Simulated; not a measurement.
**Question.** Predict a relaxed structure of mer-CrBr3(THF)3 (C12H24Br3CrO3), charge 0, quartet, at PBE-D4/def2-SVP.

**Answer.** 
```xyz
43

Br    2.581    0.322   -0.418
Br   -2.256    1.342    0.141
Br    0.634    3.282   -0.565
C    -1.365   -1.848   -0.335
C    -1.055   -3.317   -0.062
C    -0.231   -3.236    1.230
C     0.634   -2.008    0.971
C    -0.507    0.927    2.885
C     0.230    1.174    4.194
C     1.222    2.272    3.788
C     1.678    1.806    2.412
C     0.646   -0.257   -3.016
C    -0.014   -0.168   -4.385
C    -0.545    1.273   -4.379
C    -1.076    1.419   -2.959
Cr    0.181    0.937   -0.164
O    -0.214   -1.127    0.185
O     0.515    1.101    1.859
O    -0.200    0.560   -2.151
H    -1.475   -1.591   -1.407
H    -2.268   -1.482    0.196
H    -1.974   -3.927    0.036
H    -0.443   -3.751   -0.881
H    -0.897   -3.071    2.103
H     0.374   -4.142    1.429
H     0.948   -1.458    1.879
H     1.547   -2.233    0.380
H    -0.932   -0.089    2.768
H    -1.317    1.662    2.700
H    -0.460    1.478    5.006
H     0.769    0.261    4.525
H     0.703    3.250    3.711
H     2.069    2.385    4.491
H     1.938    2.619    1.708
H     2.514    1.078    2.449
H     0.690   -1.275   -2.580
H     1.670    0.168   -3.003
H     0.704   -0.373   -5.204
H    -0.852   -0.893   -4.472
H     0.284    1.990   -4.555
H    -1.330    1.458   -5.138
H    -1.012    2.443   -2.542
H    -2.111    1.040   -2.834
```
The metal has 6 neighbours: Br 2.49 Å, Br 2.49 Å, Br 2.42 Å, O 2.13 Å, O 2.06 Å, O 2.06 Å. This is one stationary point.

Single mean-field runs in def2-SVP are fitted with def2-universal-jkfit.

The PBE-D4/def2-SVP relaxation behind this (43 atoms in its input) took 92 s of wall time on one NVIDIA H100 GPU, with 2 threads of AMD EPYC 7R13. Launch command: `dft run in.yaml --threads 2 --pin off --events-out ev --progress --plain --max-ram 20480MiB --backend cuda --devices 0, --max-vram 18GiB`. The host and GPU were shared with other jobs. The program was a development build.
